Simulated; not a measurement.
## Nudged elastic band run: CH₄AlNOS

The input (input.yaml):

```yaml
crystal:
  periodic: [false, false, false]
  atoms:
    - { symbol: "N", position_ang: [-1.578554, -0.442627, 0.914757] }
    - { symbol: C, position_ang: [-0.5814, 0.082015, 0.324206] }
    - { symbol: O, position_ang: [-0.369159, 1.402449, 0.117982] }
    - { symbol: Al, position_ang: [0.786929, -1.179667, -0.355008] }
    - { symbol: S, position_ang: [2.49758, -0.2938, -1.377509] }
    - { symbol: H, position_ang: [-2.265072, 0.250804, 1.250358] }
    - { symbol: H, position_ang: [-1.102156, 1.918205, 0.491971] }
    - { symbol: H, position_ang: [0.683491, -2.741958, -0.188494] }
    - { symbol: H, position_ang: [2.016841, 0.95838, -1.195363] }
basis:
  gaussian: { orbitals: def2-SVP }
hamiltonian:
  xc: pbe0
  dispersion: d4
neb:
  order_check: false
  images: 7
  f_tol: 0.03
  max_iterations: 60
  final_atoms:
    - { symbol: "N", position_ang: [-1.53080193, 0.33209914, 0.83711946] }
    - { symbol: C, position_ang: [-0.36033678, 0.47576401, 0.17173801] }
    - { symbol: O, position_ang: [0.07097976, 1.57854754, -0.14578345] }
    - { symbol: Al, position_ang: [0.81293299, -1.07887861, -0.37695334] }
    - { symbol: S, position_ang: [2.53320584, -0.26347156, -1.39866954] }
    - { symbol: H, position_ang: [-2.06908486, 1.15854151, 1.08217199] }
    - { symbol: H, position_ang: [-1.88648518, -0.57590653, 1.10021524] }
    - { symbol: H, position_ang: [0.56068329, -2.62445439, -0.12688948] }
    - { symbol: H, position_ang: [1.95740686, 0.95155989, -1.16004889] }
  initial_path:
    images:
      - { positions_ang: [[-1.578554, -0.442627, 0.914757], [-0.5814, 0.082015, 0.324206], [-0.369159, 1.402449, 0.117982], [0.786929, -1.179667, -0.355008], [2.49758, -0.2938, -1.377509], [-2.265072, 0.250804, 1.250358], [-1.102156, 1.918205, 0.491971], [0.683491, -2.741958, -0.188494], [2.016841, 0.95838, -1.195363]] }
      - { positions_ang: [[-1.6016641, -0.39506996, 0.88745871], [-0.58581066, 0.13579045, 0.34179862], [-0.38025793, 1.4712672, 0.19054986], [0.81568201, -1.10427774, -0.33044854], [2.57301806, -0.22485926, -1.27569708], [-2.32227821, 0.29138112, 1.2226302], [-1.17662965, 1.695048, 0.61765719], [0.6710394, -2.66895198, -0.21663729], [2.09540107, 0.75347318, -1.45441166]] }
      - { positions_ang: [[-1.6247742, -0.34751292, 0.86016043], [-0.59022132, 0.18956589, 0.35939123], [-0.39135686, 1.54008541, 0.26311771], [0.84443503, -1.02888849, -0.30588908], [2.64845613, -0.15591852, -1.17388516], [-2.37948442, 0.33195824, 1.19490239], [-1.25110329, 1.471891, 0.74334337], [0.6585878, -2.59594596, -0.24478057], [2.17396115, 0.54856636, -1.71346033]] }
      - { positions_ang: [[-1.6478843, -0.29995588, 0.83286214], [-0.59463199, 0.24334134, 0.37698385], [-0.40245579, 1.60890361, 0.33568557], [0.87318804, -0.95349923, -0.28132962], [2.72389419, -0.08697778, -1.07207324], [-2.43669063, 0.37253536, 1.16717459], [-1.32557694, 1.24873401, 0.86902956], [0.6461362, -2.52293995, -0.27292386], [2.25252122, 0.34365953, -1.97250899]] }
      - { positions_ang: [[-1.6709944, -0.25239884, 0.80556386], [-0.59904265, 0.29711678, 0.39457647], [-0.41355472, 1.67772181, 0.40825342], [0.90194106, -0.87810998, -0.25677016], [2.79933226, -0.01803704, -0.97026131], [-2.49389684, 0.41311248, 1.13944678], [-1.40005058, 1.02557701, 0.99471575], [0.6336846, -2.44993393, -0.30106714], [2.33108129, 0.13875271, -2.23155766]] }
      - { positions_ang: [[-1.63594629, -0.10627435, 0.81345276], [-0.53936618, 0.34177859, 0.33886685], [-0.2924211, 1.65292825, 0.2697442], [0.87968904, -0.92830214, -0.28681595], [2.73280065, -0.07939567, -1.07736337], [-2.38769385, 0.59946973, 1.12512808], [-1.52165923, 0.62520612, 1.02109062], [0.61543427, -2.49356404, -0.25752272], [2.23766269, 0.34195451, -1.96368047]] }
      - { positions_ang: [[-1.60089817, 0.03985015, 0.82134166], [-0.47968971, 0.38644039, 0.28315724], [-0.17128748, 1.62813468, 0.13123498], [0.85743702, -0.97849429, -0.31686175], [2.66626905, -0.1407543, -1.18446543], [-2.28149085, 0.78582699, 1.11080939], [-1.64326788, 0.22483524, 1.04746549], [0.59718394, -2.53719416, -0.21397831], [2.14424408, 0.5451563, -1.69580328]] }
      - { positions_ang: [[-1.56585005, 0.18597464, 0.82923056], [-0.42001325, 0.4311022, 0.22744762], [-0.05015386, 1.60334111, -0.00727423], [0.83518501, -1.02868645, -0.34690754], [2.59973745, -0.20211293, -1.29156748], [-2.17528785, 0.97218425, 1.09649069], [-1.76487653, -0.17553565, 1.07384037], [0.57893361, -2.58082427, -0.17043389], [2.05082547, 0.7483581, -1.42792609]] }
      - { positions_ang: [[-1.53080193, 0.33209914, 0.83711946], [-0.36033678, 0.47576401, 0.17173801], [0.07097976, 1.57854754, -0.14578345], [0.81293299, -1.07887861, -0.37695334], [2.53320584, -0.26347156, -1.39866954], [-2.06908486, 1.15854151, 1.08217199], [-1.88648518, -0.57590653, 1.10021524], [0.56068329, -2.62445439, -0.12688948], [1.95740686, 0.95155989, -1.16004889]] }
```

Launched with:

```bash
$ dft run input.yaml --threads 2 --pin off --max-ram 3072MiB --backend cpu --events-out ev --progress --plain --runs-dir out
```

Output, in part (warnings, iteration lines):

```
NEB end point (image 0): max|allowed force component| = 5.929e-3 eV/Å (the criterion of neb.relax_end_points is 1.000e-2)
NEB end point (image 8): max|allowed force component| = 1.548e-2 eV/Å (the criterion of neb.relax_end_points is 1.000e-2)
NEB iter   1: max|band force component| = 6.039e2 eV/Å  barrier→ = 110.6968 eV  barrier← = 111.4106 eV  Δτ_max = 0.1995 Å  (250 SCF iters)
NEB iter   2: max|band force component| = 4.105e2 eV/Å  barrier→ = 76.0806 eV  barrier← = 76.7945 eV  Δτ_max = 0.1959 Å  (227 SCF iters)
NEB iter   3: max|band force component| = 1.953e2 eV/Å  barrier→ = 37.9265 eV  barrier← = 38.6403 eV  Δτ_max = 0.1985 Å  (236 SCF iters)
NEB iter   4: max|band force component| = 1.142e2 eV/Å  barrier→ = 20.2482 eV  barrier← = 20.9620 eV  Δτ_max = 0.1985 Å  (235 SCF iters)
NEB iter   5: max|band force component| = 6.167e1 eV/Å  barrier→ = 10.4978 eV  barrier← = 11.2116 eV  Δτ_max = 0.1991 Å  (227 SCF iters)
NEB iter   6: max|band force component| = 3.433e1 eV/Å  barrier→ = 6.2015 eV  barrier← = 6.9153 eV  Δτ_max = 0.1996 Å  (226 SCF iters)
NEB iter   7: max|band force component| = 6.181e0 eV/Å  barrier→ = 4.0125 eV  barrier← = 4.7263 eV  Δτ_max = 0.1011 Å  (230 SCF iters)
NEB iter   8: max|band force component| = 6.812e0 eV/Å  barrier→ = 3.2108 eV  barrier← = 3.9246 eV  Δτ_max = 0.1027 Å  (220 SCF iters)
NEB iter   9: max|band force component| = 8.243e0 eV/Å  barrier→ = 2.5436 eV  barrier← = 3.2575 eV  Δτ_max = 0.0500 Å  (224 SCF iters)
NEB iter  10: max|band force component| = 6.074e0 eV/Å  barrier→ = 2.5524 eV  barrier← = 3.2663 eV  Δτ_max = 0.0499 Å  (228 SCF iters)
NEB iter  11: max|band force component| = 4.051e0 eV/Å  barrier→ = 2.5053 eV  barrier← = 3.2192 eV  Δτ_max = 0.1008 Å  (228 SCF iters)
NEB iter  12: max|band force component| = 2.505e0 eV/Å  barrier→ = 2.3200 eV  barrier← = 3.0339 eV  Δτ_max = 0.2000 Å  (222 SCF iters)
NEB iter  13: max|band force component| = 5.525e0 eV/Å  barrier→ = 2.0234 eV  barrier← = 2.7373 eV  Δτ_max = 0.0995 Å  (227 SCF iters)
NEB iter  14: max|band force component| = 1.461e0 eV/Å  barrier→ = 1.6766 eV  barrier← = 2.3905 eV  Δτ_max = 0.1974 Å  (222 SCF iters)
NEB iter  15: max|band force component| = 1.643e0 eV/Å  barrier→ = 0.9981 eV  barrier← = 1.7119 eV  Δτ_max = 0.1982 Å  (227 SCF iters)
NEB iter  16: max|band force component| = 1.256e0 eV/Å  barrier→ = 0.6648 eV  barrier← = 1.3786 eV  Δτ_max = 0.1999 Å  (222 SCF iters)
NEB iter  17: max|band force component| = 1.291e0 eV/Å  barrier→ = 1.3181 eV  barrier← = 2.0319 eV  Δτ_max = 0.0998 Å  (217 SCF iters)
NEB iter  18: max|band force component| = 1.111e0 eV/Å  barrier→ = 1.4719 eV  barrier← = 2.1857 eV  Δτ_max = 0.0996 Å  (220 SCF iters)
NEB iter  19: max|band force component| = 8.017e-1 eV/Å  barrier→ = 1.6209 eV  barrier← = 2.3348 eV  Δτ_max = 0.1015 Å  (219 SCF iters)
NEB iter  20: max|band force component| = 7.746e-1 eV/Å  barrier→ = 1.5966 eV  barrier← = 2.3104 eV  Δτ_max = 0.1017 Å  (221 SCF iters)
NEB iter  21: max|band force component| = 8.985e-1 eV/Å  barrier→ = 1.4859 eV  barrier← = 2.1997 eV  Δτ_max = 0.1018 Å  (220 SCF iters)
NEB iter  22: max|band force component| = 8.763e-1 eV/Å  barrier→ = 1.3744 eV  barrier← = 2.0882 eV  Δτ_max = 0.1009 Å  (221 SCF iters)
NEB iter  23: max|band force component| = 1.007e0 eV/Å  barrier→ = 1.1932 eV  barrier← = 1.9071 eV  Δτ_max = 0.1016 Å  (219 SCF iters)
NEB iter  24: max|band force component| = 1.337e0 eV/Å  barrier→ = 0.9836 eV  barrier← = 1.6975 eV  Δτ_max = 0.1002 Å  (219 SCF iters)
NEB iter  25: max|band force component| = 1.513e0 eV/Å  barrier→ = 0.7550 eV  barrier← = 1.4689 eV  Δτ_max = 0.0999 Å  (217 SCF iters)
NEB iter  26: max|band force component| = 1.920e0 eV/Å  barrier→ = 0.5868 eV  barrier← = 1.3007 eV  Δτ_max = 0.0997 Å  (215 SCF iters)
NEB iter  27: max|band force component| = 1.653e0 eV/Å  barrier→ = 0.3595 eV  barrier← = 1.0733 eV  Δτ_max = 0.0999 Å  (210 SCF iters)
NEB iter  28: max|band force component| = 6.270e-1 eV/Å  barrier→ = 0.1768 eV  barrier← = 0.8906 eV  Δτ_max = 0.1985 Å  (215 SCF iters)
NEB iter  29: max|band force component| = 8.472e-1 eV/Å  barrier→ = 0.0645 eV  barrier← = 0.7783 eV  Δτ_max = 0.1010 Å  (210 SCF iters)
NEB iter  30: max|band force component| = 7.652e-1 eV/Å  barrier→ = 0.0143 eV  barrier← = 0.7282 eV  Δτ_max = 0.0500 Å  (215 SCF iters)
NEB iter  31: max|band force component| = 2.358e-1 eV/Å  barrier→ = -0.0156 eV  barrier← = 0.6983 eV  CI = image 3  Δτ_max = 0.0998 Å  (219 SCF iters)
NEB iter  32: max|band force component| = 3.183e-1 eV/Å  barrier→ = -0.0202 eV  barrier← = 0.6937 eV  CI = image 3  Δτ_max = 0.0995 Å  (218 SCF iters)
NEB iter  33: max|band force component| = 2.613e-1 eV/Å  barrier→ = -0.0258 eV  barrier← = 0.6880 eV  CI = image 3  Δτ_max = 0.0998 Å  (215 SCF iters)
NEB iter  34: max|band force component| = 2.716e-1 eV/Å  barrier→ = -0.0287 eV  barrier← = 0.6852 eV  CI = image 3  Δτ_max = 0.0498 Å  (207 SCF iters)
NEB iter  35: max|band force component| = 1.468e-1 eV/Å  barrier→ = -0.0317 eV  barrier← = 0.6822 eV  CI = image 3  Δτ_max = 0.0998 Å  (206 SCF iters)
NEB iter  36: max|band force component| = 1.496e-1 eV/Å  barrier→ = -0.0375 eV  barrier← = 0.6763 eV  CI = image 3  Δτ_max = 0.0499 Å  (216 SCF iters)
NEB iter  37: max|band force component| = 1.993e-1 eV/Å  barrier→ = -0.0408 eV  barrier← = 0.6730 eV  CI = image 3  Δτ_max = 0.0250 Å  (219 SCF iters)
NEB iter  38: max|band force component| = 1.565e-1 eV/Å  barrier→ = -0.0424 eV  barrier← = 0.6715 eV  CI = image 3  Δτ_max = 0.0500 Å  (213 SCF iters)
NEB iter  39: max|band force component| = 2.205e-1 eV/Å  barrier→ = -0.0457 eV  barrier← = 0.6682 eV  CI = image 3  Δτ_max = 0.0994 Å  (210 SCF iters)
NEB iter  40: max|band force component| = 2.869e-1 eV/Å  barrier→ = -0.0526 eV  barrier← = 0.6613 eV  CI = image 3  Δτ_max = 0.0998 Å  (212 SCF iters)
NEB iter  41: max|band force component| = 3.783e-1 eV/Å  barrier→ = -0.0594 eV  barrier← = 0.6544 eV  CI = image 3  Δτ_max = 0.1992 Å  (214 SCF iters)
NEB iter  42: max|band force component| = 1.011e0 eV/Å  barrier→ = 0.2075 eV  barrier← = 0.9214 eV  CI = image 2  Δτ_max = 0.1001 Å  (215 SCF iters)
NEB iter  43: max|band force component| = 1.068e0 eV/Å  barrier→ = 0.1305 eV  barrier← = 0.8443 eV  CI = image 2  Δτ_max = 0.1998 Å  (215 SCF iters)
NEB iter  44: max|band force component| = 1.314e0 eV/Å  barrier→ = 0.3905 eV  barrier← = 1.1043 eV  CI = image 2  Δτ_max = 0.2000 Å  (211 SCF iters)
NEB iter  45: max|band force component| = 9.495e-1 eV/Å  barrier→ = 0.7189 eV  barrier← = 1.4327 eV  CI = image 2  Δτ_max = 0.2000 Å  (218 SCF iters)
NEB iter  46: max|band force component| = 1.400e0 eV/Å  barrier→ = 0.8073 eV  barrier← = 1.5212 eV  CI = image 2  Δτ_max = 0.0997 Å  (218 SCF iters)
NEB iter  47: max|band force component| = 7.401e-1 eV/Å  barrier→ = 0.7558 eV  barrier← = 1.4696 eV  CI = image 2  Δτ_max = 0.1002 Å  (215 SCF iters)
NEB iter  48: max|band force component| = 6.074e-1 eV/Å  barrier→ = 0.7325 eV  barrier← = 1.4464 eV  CI = image 2  Δτ_max = 0.1004 Å  (215 SCF iters)
NEB iter  49: max|band force component| = 4.527e-1 eV/Å  barrier→ = 0.7214 eV  barrier← = 1.4352 eV  CI = image 2  Δτ_max = 0.1001 Å  (212 SCF iters)
NEB iter  50: max|band force component| = 5.189e-1 eV/Å  barrier→ = 0.7179 eV  barrier← = 1.4318 eV  CI = image 2  Δτ_max = 0.0500 Å  (216 SCF iters)
NEB iter  51: max|band force component| = 5.587e-1 eV/Å  barrier→ = 0.7164 eV  barrier← = 1.4303 eV  CI = image 2  Δτ_max = 0.0498 Å  (219 SCF iters)
NEB iter  52: max|band force component| = 6.577e-1 eV/Å  barrier→ = 0.7161 eV  barrier← = 1.4299 eV  CI = image 2  Δτ_max = 0.0997 Å  (212 SCF iters)
NEB iter  53: max|band force component| = 5.233e-1 eV/Å  barrier→ = 0.7152 eV  barrier← = 1.4291 eV  CI = image 2  Δτ_max = 0.1987 Å  (218 SCF iters)
NEB iter  54: max|band force component| = 1.372e0 eV/Å  barrier→ = 0.7148 eV  barrier← = 1.4287 eV  CI = image 2  Δτ_max = 0.1007 Å  (212 SCF iters)
NEB iter  55: max|band force component| = 4.531e-1 eV/Å  barrier→ = 0.7143 eV  barrier← = 1.4282 eV  CI = image 2  Δτ_max = 0.1876 Å  (211 SCF iters)
NEB iter  56: max|band force component| = 5.061e-1 eV/Å  barrier→ = 0.7137 eV  barrier← = 1.4276 eV  CI = image 2  Δτ_max = 0.1822 Å  (217 SCF iters)
NEB iter  57: max|band force component| = 4.313e-1 eV/Å  barrier→ = 0.7132 eV  barrier← = 1.4271 eV  CI = image 2  Δτ_max = 0.1883 Å  (205 SCF iters)
NEB iter  58: max|band force component| = 5.897e-1 eV/Å  barrier→ = 0.7130 eV  barrier← = 1.4269 eV  CI = image 2  Δτ_max = 0.0951 Å  (199 SCF iters)
NEB iter  59: max|band force component| = 6.349e-1 eV/Å  barrier→ = 0.7128 eV  barrier← = 1.4267 eV  CI = image 2  Δτ_max = 0.0481 Å  (194 SCF iters)
NEB iter  60: max|band force component| = 3.625e-1 eV/Å  barrier→ = 0.7126 eV  barrier← = 1.4265 eV  CI = image 2  Δτ_max = 0.0969 Å  (189 SCF iters)
Error: NEB band did not converge after 60 iterations: max|band force component| = 3.62e-1 eV/Å (threshold 3.0e-2); raise `neb.max_iterations` in a new run, which can start from the last band evaluated (`neb.initial_path`, with `crystal.atoms` and `neb.final_atoms` set to its first and last images), …
```

It did not converge within its limit. The band didn't meet its force threshold, so its energies are provisional: the largest band force was still 0.36 eV/Å, and over the last iterations the top stayed at 0.71 eV. Neighbouring images lie up to 2.8 Å apart, so the band is torn or far too coarse. Inner images lie below an end point, which means an intermediate or an end that isn't the lowest structure nearby. The orbitals stay closed-shell, which can raise the energy where a bond breaks towards radicals; this wasn't checked here.

Final band (atoms are numbered from 1 in the order of the input):

```tsv
image	path coordinate (Å)	energy (kcal/mol)	O3–H7 (Å)	N1–H7 (Å)
0	0.00	0.0	0.97	2.45
1	2.33	7.8	0.98	2.41
2	4.66	16.4	0.98	2.30
3	7.45	-2.8	0.97	2.24
4	10.24	-22.6	2.45	1.02
5	13.02	-15.7	2.50	1.02
6	15.81	-14.9	2.50	1.02
7	18.58	-25.4	3.17	1.01
8	21.35	-16.5	3.17	1.01
```

Time of the run: 29 min on 2 threads of Intel(R) Xeon(R) Platinum 8259CL CPU @ 2.50GHz (Skylake/Cascade Lake), on a shared host, peak memory 0.24 GiB.
